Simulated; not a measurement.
Results of a calculation; reference values are marked as such.
How relativity changes the ionisation of neutral seaborgium ([Rn] 5f14 6d4 7s2) to Sg+ ([Rn] 5f14 6d3 7s2). Spin-unpolarised spherical Kohn-Sham, LDA (Slater exchange, Perdew-Wang correlation), point nucleus unless stated (finite: rms radius 5.9666 fm), a radial shooting solver on a logarithmic mesh with Libxc functionals. A level marked "c x" has the speed of light scaled by that factor and shares open shells by 2j + 1; other Dirac levels either fill j = l - 1/2 first or share by 2j + 1.

| level | E(Sg) (hartree) | E(Sg+) (hartree) | IE (eV) | HOMO | <r> HOMO (bohr) |
|---|---|---|---|---|---|
| non-rel. | -35917.9032 | -35917.5074 | 10.772 | 7s | 3.796 |
| scalar-rel. | -40514.7576 | -40514.4694 | 7.841 | 6d | 2.356 |
| scalar-rel., finite nucleus | -40435.2931 | -40435.0037 | 7.873 | 6d | 2.354 |
| Dirac, 2j+1 shares | -40808.3224 | -40808.0323 | 7.894 | 6d5/2 | 2.461 |
| Dirac, low j first | -40808.4421 | -40808.1376 | 8.288 | 6d3/2 | 2.279 |
| Dirac, 2j+1 shares, finite nucleus | -40726.0602 | -40725.7689 | 7.926 | 6d5/2 | 2.458 |
| Dirac, c x 1.25 | -38576.2172 | -38575.8872 | 8.980 | 6d5/2 | 2.324 |
| Dirac, c x 3 | -36305.0603 | -36304.6755 | 10.471 | 7s1/2 | 3.722 |
| Dirac, c x 100 | -35918.2411 | -35917.8452 | 10.772 | 7s1/2 | 3.796 |

NIST Atomic Spectra Database: 7.8 eV (semi-empirical). The relativistic part of the total energy of Sg is -4808 hartree (Dirac, 2j+1 shares, finite nucleus), 13 % of the non-relativistic value. Spin polarisation and multiplet splitting of open shells are left out at every level.

Beside tabulated values, note that relativity, absent from the non-relativistic runs, is large for the heavy elements, and spin-unpolarised runs miss the spin-polarisation part of the exchange energy of open shells, and scalar-relativistic runs lack spin-orbit coupling.

Timing: 18 timed runs behind this took 0.16 to 0.28 s of wall time each (median 0.24 s), on one thread (processor not recorded).
